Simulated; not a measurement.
Worked example: InH2F + C2H4ClI → InH2I + C2H4ClF

Gas-phase species: InH2F `[F][InH2]`, singlet; C2H4ClI `CC(Cl)I`, singlet; InH2I `[InH2][I]`, singlet; C2H4ClF (1-chloro-1-fluoroethane) `CC(F)Cl`, singlet. The partners trade F for I: In–F and C–I bonds give way to In–I and C–F.

Shapes, held fixed at every level: PBE0-D4/def2-TZVP. Programs: an electronic-structure code. The zero-point and thermal change to 298 K, harmonic and unscaled (PBE0-D4/def2-TZVP), is +3.4 kJ/mol.

At CCSD(T)/def2-TZVPP; 1 Eh = 2625.50 kJ/mol:

| species | energy (Eh) |
| --- | --- |
| InH2F | -290.431529 |
| C2H4ClI | -835.340602 |
| InH2I | -487.854841 |
| C2H4ClF | -637.942376 |

Work out ΔH(298 K) of the reaction at this level.


1. Products less reactants: (-487.854841) + (-637.942376) − [(-290.431529) + (-835.340602)] = -0.025086 Eh = -65.9 kJ/mol.
2. With the thermal change: -65.9 + (+3.4) = -62.5 kJ/mol.

Other levels give -121.8 (HF/def2-SVP) to -54.6 kJ/mol (MP2/def2-TZVPP). No measured value is set beside it here. For atoms past krypton def2 sets carry core potentials with scalar relativity. Outer-core shells of I, In are correlated, in sets that cover them unevenly.

Timing: 32 timed runs behind this (inputs of 4 to 8 atoms) needed 0.7 s to 1.7 min of wall time each (median 3.4 s), on 2 to 4 threads (processor not recorded). For example: PBE0-D4/def2-TZVPP single point (4 runs), 0.9 to 2.4 s each; PBE0-D4/def2-TZVP vibrational analysis (4 runs), 18 to 94 s each. Each time covers all that its run computed. The program was a development build.
